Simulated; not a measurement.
Nd+, 59 electrons, occupied as [Xe] 4f4 6s1. Method: Dirac Kohn-Sham, LDA (Slater exchange, Perdew-Zunger correlation), spin-unpolarised, spherical densities, finite nucleus; open shells fill j = l - 1/2 first; Fermi nuclear charge, rms radius 4.9123 fm; computed with a radial shooting solver on a logarithmic mesh with Libxc functionals.

X-ray form factor f0, the Fourier transform of the density (f0(0) = 59):

| sin(theta)/lambda (1/angstrom) | f0 (electrons) |
|---|---|
| 0.05 | 57.945 |
| 0.1 | 55.331 |
| 0.15 | 52.058 |
| 0.2 | 48.631 |
| 0.25 | 45.283 |
| 0.3 | 42.160 |
| 0.4 | 36.819 |
| 0.5 | 32.531 |
| 0.6 | 28.957 |
| 0.8 | 23.354 |
| 1 | 19.538 |
| 1.25 | 16.496 |
| 1.5 | 14.285 |
| 2 | 10.466 |

The run behind this took 0.21 s (wall time) on one thread (processor not recorded).
